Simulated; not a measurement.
CH6FOSi (charge -1), closed shell: a pair in one relaxed arrangement.

Input (in.yaml):

```yaml
crystal:
  periodic: [false, false, false]
  atoms:
    - {symbol: F, position_ang: [-1.144453, -0.469267, -2.559889]}
    - {symbol: C, position_ang: [0.360599, 0.201331, 1.457373]}
    - {symbol: O, position_ang: [0.930723, 0.228327, 0.208561]}
    - {symbol: Si, position_ang: [-0.160473, -0.132666, -1.173474]}
    - {symbol: H, position_ang: [-0.464697, 0.934267, 1.565781]}
    - {symbol: H, position_ang: [1.108306, 0.435836, 2.232044]}
    - {symbol: H, position_ang: [-0.071678, -0.788798, 1.708065]}
    - {symbol: H, position_ang: [1.032272, 0.064356, -2.068280]}
    - {symbol: H, position_ang: [-1.078557, 1.011992, -0.787418]}
    - {symbol: H, position_ang: [-0.512042, -1.485378, -0.582964]}
basis:
  gaussian: {orbitals: def2-SVP}
total_charge: -1
hamiltonian: {xc: pbe, dispersion: d4}
```

Launched with

```bash
dft run in.yaml --threads 4 --pin off --events-out ev --progress --plain --max-ram 9574MiB
```

What the program printed:

```
Functional definition: PBE
  name "PBE"
  cite "Perdew, Burke & Ernzerhof, Phys. Rev. Lett. 77, 3865 (1996) doi:10.1103/PhysRevLett.77.3865"
  parent pbe
  parameter kappa = 0.804
  parameter beta = 0.06672455060314922
  exchange = pbe_x(kappa = kappa, mu = beta*pi^2/3)
  correlation = pbe_c(beta = beta)
993 factors; their error is unknown
mean field evaluation 1: about -13758.6152 eV, gradient 2.8e1 eV
mean field evaluation 2: about -13757.0715 eV, gradient 3.9e1 eV
mean field evaluation 4: about -13760.6671 eV, gradient 3.9e0 eV
mean field evaluation 8: about -13760.6926 eV, gradient 1.1e-1 eV
mean field evaluation 16: about -13760.6361 eV, gradient 2.1e-5 eV
mean field -13760.63614026 eV, -505.6940508603 hartree, gradient 2.1e-5 eV, S^2 0.000000; 0 other end points of the search recorded, 0 dependent functions left out
reference -13760.63617498 eV, -505.6940521363 hartree; 22, 22 occupied and 68, 68 virtual orbitals, 993 factors
Total energy: -13760.82332427 eV, -505.7009297459 hartree
```

The lines “mean field evaluation” count trial sets of orbitals through the whole run, from several starts and some on an approximate energy, so they need not fall steadily or lie above the final value.

Hardware: 4 CPU threads of an Intel Xeon 6975P-C, shared host. Wall time about 0.4 s.
